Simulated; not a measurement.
Mc, configuration [Rn] 5f14 6d10 7s2 7p3 (a chosen configuration; the ground configuration is not known).

Calculated with a radial shooting solver on a logarithmic mesh with Libxc functionals: scalar-relativistic Kohn-Sham, LDA (Slater exchange, Perdew-Wang correlation), spin-polarised, spherical densities, point nucleus; open shells are filled with parallel spins first (spin-orbit coupling, left out, can overturn this in heavy ions).

Energy parts (hartree):
| part | energy |
|---|---|
| total | -50632.5961 |
| kinetic | 70657.2424 |
| electron-nucleus | -138358.7986 |
| Hartree | 17766.5781 |
| exchange-correlation | -697.6181 |

Orbitals (lengths in bohr, moments of r in powers of bohr; <r^-3> diverges for s and p1/2):
orbital,occ.,eigenvalue (hartree),<r^2>,<r^-3>
1s up,1,-7681.995,0.0001248,-
1s down,1,-7681.994,0.0001248,-
2s up,1,-1587.173,0.001813,-
2s down,1,-1587.172,0.001813,-
2p up,3,-1153.958,0.001990,132800
2p down,3,-1153.957,0.001990,132800
3s up,1,-427.9434,0.01193,-
3s down,1,-427.9430,0.01193,-
3p up,3,-313.1788,0.01492,35400
3p down,3,-313.1783,0.01492,35400
3d up,5,-250.2046,0.01283,2961
3d down,5,-250.2042,0.01283,2961
4s up,1,-124.0681,0.05335,-
4s down,1,-124.0675,0.05335,-
4p up,3,-87.12314,0.06987,10400
4p down,3,-87.12249,0.06987,10400
4d up,5,-63.21258,0.07549,823.1
4d down,5,-63.21192,0.07549,823.1
4f up,7,-41.50590,0.06772,193.3
4f down,7,-41.50527,0.06772,193.3
5s up,1,-33.27949,0.2034,-
5s down,1,-33.27841,0.2034,-
5p up,3,-20.89882,0.2811,3048
5p down,3,-20.89769,0.2811,3049
5d up,5,-12.09005,0.3581,214.9
5d down,5,-12.08865,0.3581,215.0
6s up,1,-6.60270,0.8141,-
6s down,1,-6.59993,0.8141,-
5f up,7,-4.10116,0.4981,38.20
5f down,7,-4.09932,0.4980,38.21
6p up,3,-3.15428,1.297,658.0
6p down,3,-3.15101,1.294,658.5
6d up,5,-0.80030,2.502,29.62
6d down,5,-0.78782,2.448,30.16
7s up,1,-0.71202,4.709,-
7s down,1,-0.67824,4.585,-
7p up,3,-0.17984,12.00,53.08
7p down,0,-0.12868,12.94,52.50

The highest occupied level is 7p up at -4.894 eV. Summed over all electrons, <r^2> = 94.59 bohr^2, which gives a Langevin (diamagnetic) susceptibility term of -74.9 x 10^-6 cm^3/mol. The density falls to 0.001 e/bohr^3 at r = 4.90 bohr.

Time and hardware: the run behind this took 0.61 s of wall time on one thread (processor not recorded).
